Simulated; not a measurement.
`BCS[SiH](F)Cl` + `[SiH3]N[SiH3]` → `B[SiH2]N[SiH3]` + `CS[SiH](F)Cl`  (formal exchange of groups at a B–C bond)

Calculated with an electronic-structure code (gas phase, PBE0-D4/def2-TZVP geometries, no zero-point term in ΔE). CCSD(T)/CBS adds triple-zeta CCSD(T) − MP2 to the extrapolated MP2 energy (def2 sets, frozen cores). This one scheme is used for every species. Functionals use def2-TZVPP. One conformer a species, not always the lowest. Close contacts that the SMILES don't draw, and that count in the energies: S···B 2.11 Å in `BCS[SiH](F)Cl`.

CCSD(T)/CBS gives +12.3 kcal/mol.

Question: Another level gave +9.0 kcal/mol. Which?
A. BLYP/def2-TZVPP
B. revPBE-D4/def2-TZVPP
C. HF/def2-TZVPP
D. ωB97X-V/def2-TZVPP

Answer: A. BLYP 9.0, HF/def2-TZVPP 2.5, ωB97X-V 10.6, revPBE-D4 14.0 kcal/mol.

Largest T1 diagnostic among the species: 0.012.

The D4 term adds +1.6 kcal/mol with B3LYP and +0.8 kcal/mol with PBE0; it sums over pairs of atoms, weighted by their polarisabilities, and B3LYP, whose exchange is more repulsive, gets the larger term. Leaving LDA and LC-ωPBE aside and taking each functional with its dispersion term where it has one, the values, not all of them listed here, spread over 4.7 kcal/mol, from BHLYP-D4 to PBE-D4. LDA lies +5.7 kcal/mol from PBE without D4.

B3LYP here is the variant with VWN-RPA as its local correlation; programs differ in this.

CCSD(T)/CBS has its own doubt, a few kJ/mol and more with outer-core shells, so smaller differences from it don't rank the levels.

Wall-clock times of runs on species here (9 to 12 atoms): revPBE-D4/def2-TZVPP single point (4 runs), 2.2 to 3.4 s each; PBE0-D4/def2-TZVPP single point (4 runs), 3.2 to 6 s each; wB97X-V/def2-TZVPP single point (4 runs), 8.5 to 13 s each; PBE0-D4/def2-TZVP vibrational analysis (4 runs), 2.2 to 4.2 min each. They ran on 2 to 4 threads of Arm Neoverse V1 (where recorded). Some hosts were shared, so the times are rough. The program was a development build.
